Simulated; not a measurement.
Results of a calculation; reference values are marked as such.
Polarisability of the curium ion Cm3+, [Rn] 5f7, at imaginary frequency. Code: a radial shooting solver on a logarithmic mesh with Libxc functionals. Model: non-relativistic Kohn-Sham, LB94 model potential, spin-polarised, spherical densities, point nucleus; open shells are filled with parallel spins first (spin-orbit coupling, left out, can overturn this in heavy ions); relativity is left out, which matters for an element this heavy. Response by self-consistent Sternheimer equations with the Hartree and adiabatic LDA kernel.

| w (hartree) | alpha1(iw) (bohr^3) |
|---|---|
| 0.00266 | 8.002 |
| 0.0143 | 8.001 |
| 0.0360 | 7.993 |
| 0.0697 | 7.969 |
| 0.118 | 7.907 |
| 0.186 | 7.772 |
| 0.280 | 7.502 |
| 0.413 | 7.011 |
| 0.605 | 6.197 |
| 0.892 | 5.022 |
| 1.35 | 3.613 |
| 2.12 | 2.253 |
| 3.59 | 1.178 |
| 6.94 | 0.4631 |
| 17.5 | 0.1075 |

Static values: alpha1 = 8.002 bohr^3 (1.186 angstrom^3; uncoupled 15.76). C6 = 60.16, triple-dipole C9 = 340.0 atomic units. One-pole (London) frequency 4 C6 / (3 alpha1^2) = 1.253 hartree, against 1.738 for minus the highest occupied eigenvalue.

The run behind this needed 4.6 s (wall time) on one thread (processor not recorded).
